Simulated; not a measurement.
Results at the PBE0-D4/def2-TZVP geometry: size of the dipole moment (PBE/def2-TZVPP) 1.70 D; ideal-gas entropy at 298 K and 1 bar (rigid rotor, harmonic PBE0-D4/def2-TZVP) 282 J/(mol·K); size of the dipole moment (ωB97M-V/def2-TZVPP) 1.74 D.

Question: Which molecule gave them?
A. `[Cl][SbH]`•
B. `[CH3][In][Cl]`•
C. `C[N]C`•
D. `[CH2]C(F)F`•

Answer: C. The others give `[CH3][In][Cl]`•: 3.29, 338, 3.46; `[CH2]C(F)F`•: 2.06, 301, 2.20; `[Cl][SbH]`•: 2.04, 279, 2.33.

Wall-clock times of runs on species here: PBE0-D4/def2-TZVP vibrational analysis (4 runs), 30 s to 1.7 min each. They ran on 2 threads of AMD EPYC 7R13 (where recorded). Some shared hosts; development build.
